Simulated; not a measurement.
A structure relaxed at PBE-D4/def2-SVP, charge 0, singlet:

```xyz
74

C     0.812    1.207    4.151
Si   -1.019    0.744    4.134
Si   -0.428   -2.123    3.125
C    -1.374   -0.505    2.748
Si   -3.236   -0.879    2.727
C    -3.655   -2.064    1.317
Si    1.437    1.811    2.469
C     0.556    3.437    2.016
Si    2.024   -1.109    1.495
C     0.758   -2.510    1.703
C     1.086    0.508    1.118
Si   -0.794    0.171    1.054
Si   -0.480    3.230    0.446
C    -1.709    1.793    0.624
Si   -0.205   -2.741    0.081
C    -1.150   -1.130   -0.300
Si   -3.029   -1.460   -0.365
Si   -2.717    1.591   -0.973
C    -3.933    0.148   -0.833
Si    4.474   -0.065   -0.121
C     3.224   -1.484    0.075
C     3.513    1.532   -0.505
Si    1.649    1.196   -0.575
C     0.688    2.798   -0.984
Si    2.237   -1.730   -1.528
C     0.971   -3.135   -1.355
C     1.303   -0.115   -1.922
Si   -0.579   -0.436   -1.989
Si   -0.250    2.610   -2.618
C    -1.491    1.201   -2.367
Si   -0.011   -3.350   -2.969
C    -0.937   -1.727   -3.328
Si    1.883    0.552   -3.605
C     0.959    2.165   -4.010
H     0.984    2.008    4.903
H     1.406    0.325    4.473
H    -1.444    0.158    5.457
H    -1.844    1.991    3.917
H     0.341   -1.990    4.418
H    -1.399   -3.264    3.314
H    -3.645   -1.454    4.061
H    -4.009    0.405    2.542
H    -3.217   -3.061    1.540
H    -4.757   -2.196    1.260
H     2.929    2.034    2.550
H    -0.089    3.765    2.859
H     1.300    4.244    1.843
H     2.810   -0.964    2.779
H     1.299   -3.454    1.939
H    -1.231    4.504    0.141
H    -2.414    2.039    1.450
H    -1.179   -3.886    0.248
H    -3.298   -2.527   -1.401
H    -3.456    2.875   -1.271
H    -4.713    0.378   -0.076
H    -4.453    0.029   -1.808
H     5.268    0.088    1.152
H     5.435   -0.387   -1.238
H     3.772   -2.424    0.310
H     3.718    2.295    0.275
H     3.848    1.954   -1.475
H     1.427    3.624   -1.088
H     3.191   -2.054   -2.657
H     1.510   -4.081   -1.125
H    -0.974    3.891   -2.956
H    -2.070    1.063   -3.307
H    -0.984   -4.493   -2.819
H     0.933   -3.683   -4.096
H    -2.030   -1.916   -3.372
H    -0.632   -1.327   -4.318
H     3.373    0.789   -3.571
H     1.635   -0.484   -4.673
H     1.682    2.997   -4.152
H     0.400    2.059   -4.965
```

(1) Give its formula and point group.

(2) Summarise the bond lengths by kind (pairs closer than 1.2 times the sum of covalent radii, bridged metal pairs left out).

Results:

(1) C₁₇H₄₀Si₁₇, a nanocrystal cut from wurtzite SiC (hydrogen-capped). Point group Cs (tolerance 0.1 Å).

(2) 48 × C–Si 1.89 to 1.91 Å; 20 × H–Si 1.51 Å; 20 × C–H 1.11 Å.

Single mean-field runs in def2-SVP are fitted with def2-universal-jkfit.

The PBE-D4/def2-SVP relaxation behind this (74 atoms in its input) needed 25 s of wall time on one NVIDIA H100 GPU, with 4 threads of AMD EPYC 7R13. The command was `dft run in.yaml --threads 4 --pin off --events-out ev --progress --plain --max-ram 46080MiB --backend cuda --devices 0, --max-vram 37GiB`. The host and GPU were shared, so the time is rough. The program was a development build.
